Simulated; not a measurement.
Basis-set series for C₂H₇Al₂NO. Charge 0, multiplicity 1. The bonds changed during the relaxation, so this is another structure than the one it started from. Geometry: relaxed with PBE0-D4/def2-TZVP. It is one conformer, not always the lowest.

```xyz
13

Al   -0.112    0.399   -2.559
N     0.828    0.077   -0.993
C     0.378   -0.068    0.225
Al    0.659   -0.402    2.267
C    -1.075    0.004    0.587
O    -1.100   -0.201    1.960
H    -1.673    0.521   -2.469
H     0.817    0.513   -3.824
H     1.839   -0.002   -1.055
H     1.177   -1.887    2.567
H     1.413    0.820    2.975
H    -1.651   -0.757    0.027
H    -1.499    0.983    0.290
```

```json
{"functional": "PBE0-D4", "basis": "def2-TZVPP", "functions": "306", "energy (Eh)": "-694.88136", "HOMO (eV)": "-6.68", "LUMO (eV)": "-2.93"}
{"functional": "PBE0-D4", "basis": "def2-QZVPP", "functions": "578", "energy (Eh)": "-694.90871", "HOMO (eV)": "-6.71", "LUMO (eV)": "-2.93"}
{"functional": "ωB97M-V", "basis": "def2-TZVPP", "functions": "306", "energy (Eh)": "-695.23261", "HOMO (eV)": "-8.94", "LUMO (eV)": "-1.16"}
{"functional": "ωB97M-V", "basis": "def2-QZVPP", "functions": "578", "energy (Eh)": "-695.25866", "HOMO (eV)": "-8.97", "LUMO (eV)": "-1.22"}
```

Question: Give the rows for def2-SVP. (An estimate is asked.)

Answer: The calculation gave: 
| functional | basis | functions | energy (Eh) | HOMO (eV) | LUMO (eV) |
| --- | --- | --- | --- | --- | --- |
| PBE0-D4 | def2-SVP | 127 | -694.47054 | -6.52 | -2.97 |
| ωB97M-V | def2-SVP | 127 | -694.81409 | -8.74 | -1.14 |

All numbers were calculated with an electronic-structure code.

Wall-clock times of runs on this molecule (13 atoms): PBE0-D4/def2-SVP single point, 0.95 s; wB97M-V/def2-SVP single point, 3 s; B97M-V/def2-TZVPP single point, 6.5 s; PBE0-D4/def2-QZVPP single point, 9 s; wB97M-V/def2-QZVPP single point, 17 s; PBE0-D4/def2-TZVP vibrational analysis, 2.7 min. They ran on 4 threads of Intel Xeon 6975P-C. The hosts were shared with other jobs. The program was a development build.
